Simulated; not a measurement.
`O[SiH]([GeH3])[CH2][GaH2]` + `O[SiH3]` → `O[SiH]([SiH3])[GeH3]` + `O[CH2][GaH2]`  (redistribution)

Gas-phase electronic energies from the program, PBE0-D4/def2-TZVP geometries. CBS: MP2 limit from def2 TZ/QZ plus the TZ coupled-cluster correction, frozen cores. Functionals use def2-TZVPP. B3LYP here is the variant with VWN-RPA as its local correlation; programs differ in this. For Ga, Ge outer-core shells are correlated without core-valence functions, which leaves a few kJ/mol of doubt a bond. Scalar relativity is left out up to krypton. Each species was taken in one conformer, which may not be the lowest. Close contacts that the SMILES don't draw, and that count in the energies: Ga···O 2.24 Å in `O[SiH]([GeH3])[CH2][GaH2]`.

Task: Is it downhill or uphill in electronic energy at CCSD(T)/CBS, and by how much? (Best estimate.)

Result: the program gave: Uphill: ΔE = +253.0 kJ/mol.

Task: What do these levels give: PBE-D4, r2SCAN-D4, ωB97X-V, ωB97M-V, B2PLYP, PBE, B3LYP, HF/def2-TZVPP, HF/def2-QZVPP, MP2/def2-QZVPP, HF/CBS(def2), MP2/CBS(def2)? (Estimate.)

Result: the program gave: PBE-D4 220.8, r2SCAN-D4 246.7, ωB97X-V 239.1, ωB97M-V 251.6, B2PLYP 245.3, PBE 215.8, B3LYP 228.6, HF/def2-TZVPP 244.1, HF/def2-QZVPP 244.2, MP2/def2-QZVPP 270.3, HF/CBS(def2) 244.3, MP2/CBS(def2) 270.7 kJ/mol.

Largest T1 diagnostic among the species: 0.013.

From PBE to PBE0 (25 % exact exchange), in def2-TZVPP and without D4, ΔE moves by +12.2 kJ/mol. In def2-TZVPP, CCSD(T) changes the Hartree–Fock value by +7.9 kJ/mol (the triples alone add +1.3 kJ/mol) and MP2 changes it by +25.5 kJ/mol. The D4 term adds +8.0 kJ/mol with B3LYP and +4.3 kJ/mol with PBE0; it sums over pairs of atoms, weighted by their polarisabilities, and B3LYP, whose exchange is more repulsive, gets the larger term.

Wall times of runs on species here (6 to 14 atoms): PBE-D4/def2-TZVPP single point (4 runs), 1.1 to 7.5 s each on 2 to 4 threads, plus one NVIDIA H100 GPU for one of the runs; PBE0-D4/def2-TZVP vibrational analysis (3 runs), 22 s to 2.7 min each on 2 threads, plus one NVIDIA H100 GPU for one of the runs. They ran on various AMD EPYC, Arm Neoverse and Intel Xeon processors (where recorded). Some hosts and some GPUs were shared, so the times are rough. The program was a development build.
